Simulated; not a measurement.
Born–Oppenheimer molecular dynamics of FGeH3O (6 atoms, charge 0, multiplicity 1). It starts at the highest image of a converged band. Of that band: Neighbouring images differ by up to 1.4 eV, so the band resolves the path poorly. A vibrational analysis at the climbing image gives one clearly imaginary mode, 1403i cm⁻¹: a first-order saddle point.

The calculation used an electronic-structure code, RKS B3LYP-D4/def2-SVP.

```yaml
ensemble: NVE (velocity Verlet)
time_step: 0.5 fs
steps_asked: 200
starting_velocities_drawn_for: 100 K
seed: 5191
```

First frame:

```xyz
6
Properties=species:S:1:pos:R:3
Ge -0.217 -0.037 0.338
H 0.883 -0.002 1.542
O 1.773 -0.030 0.434
H 2.213 -0.884 0.276
F -0.538 1.350 -0.685
H -0.590 -1.243 -0.586
```

Problem. How far do the bonds stretch over the last three quarters of this one trajectory? (Pairs bonded in most of those frames.)

Solution. 
```csv
bond,mean (Å),spread (Å),shortest,longest
Ge1–H2,1.635,0.153,1.38,1.88
Ge1–O3,1.797,0.129,1.63,2.01
Ge1–F5,1.752,0.014,1.73,1.79
Ge1–H6,1.596,0.064,1.46,1.72
O3–H4,0.973,0.012,0.95,1.00
```

Mean temperature of the second half: 2502 K. The conserved energy stayed within 0.58 meV per atom of its start (net change -0.096 meV per atom), so the integration is sound. The kinetic energy rose, since the run started high on the potential surface and went downhill. A run of 0.1 ps of so small a system gives no equilibrium averages. The orbitals stay closed-shell, which can raise the energy where a bond breaks towards radicals; this wasn't checked here.

The run took 6.5 min on 1 thread of Arm Neoverse V2 (shared host), peak memory 0.14 GiB.
